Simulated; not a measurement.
Reactions of C₈H₁₈ (`CCCC(C)(C)CC`).

Isolated molecules relaxed with PBE0-D4/def2-TZVP; ΔE leaves out vibrations. CCSD(T)/CBS is the MP2 limit (def2-TZVPP, def2-QZVPP) plus CCSD(T) − MP2 in def2-TZVPP, frozen cores. This one scheme is used for every species. Functionals use def2-TZVPP. def2 core potentials past Kr. For Ge, Hf, I, Se outer-core shells are correlated without core-valence functions, which leaves a few kJ/mol of doubt a bond. Scalar relativity is left out up to krypton. One conformer a species, not always the lowest. Close contacts that the SMILES don't draw, and that count in the energies: H···Hf 2.67 Å in `CC[Se][Hf]([Cl])([Cl])[Cl]`.

| reaction | HF/CBS(def2) (kJ/mol) | PBE-D4 (kJ/mol) | CCSD(T)/CBS(def2) (kJ/mol) |
| --- | --- | --- | --- |
| `CCCC(C)(C)CC` + H₂ → `CCC(C)(C)C` + ethane | -95 | -63 | -61 |
| `CCCC(C)(C)CC` + H₂O → `CCC(C)(C)O` + propane | -5 | 18 | 30 |
| `CCCC(C)(C)CC` + `C[SeH]` → dimethyl selenide + `CCCC(C)(C)C` | -9 | -6 | -4 |
| `CCCC(C)(C)CC` + `[GeH3][SeH]` → `C[Se][GeH3]` + `CCCC(C)CC` | -1 | 6 | 12 |
| `CCCC(C)(C)CC` + `C=C(O)Cl` → `C=C(Cl)OCC` + `CCCC(C)C` | 8 | 27 | 36 |
| `CCCC(C)(C)CC` + `[OH][Al]([OH])[F]` → `C[O][Al]([OH])[F]` + `CCCC(C)(C)C` | 34 | 54 | 60 |
| `CCCC(C)(C)CC` + `[Cl][Hf]([Cl])([Cl])[SeH]` → `CC[Se][Hf]([Cl])([Cl])[Cl]` + `CCC(C)(C)C` | 7 | -8 | -5 |
| `CCCC(C)(C)CC` → `CCC(C)(CC)CC` | 12 | 5 | 5 |
| `CCCC(C)(C)CC` + HI → `CCCI` + `CCC(C)C` | -15 | -5 | -1 |
| `CCCC(C)(C)CC` → `CCCCCC(C)C` | -13 | 1 | 5 |

Largest T1 diagnostic: 0.014, for `[Cl][Hf]([Cl])([Cl])[SeH]`.

Wall times of runs on species here (2 to 26 atoms): PBE-D4/def2-TZVPP single point (25 runs), 0.1 to 20 s each on 2 to 6 threads, plus one NVIDIA H100 GPU for 11 of the runs; PBE0-D4/def2-TZVP vibrational analysis (14 runs), 0.15 s to 4 min each on 2 to 4 threads, plus one NVIDIA H100 GPU for one of the runs. They ran on various AMD EPYC, Arm Neoverse and Intel Xeon processors (where recorded). Some hosts and some GPUs were shared, and the program was a development build.
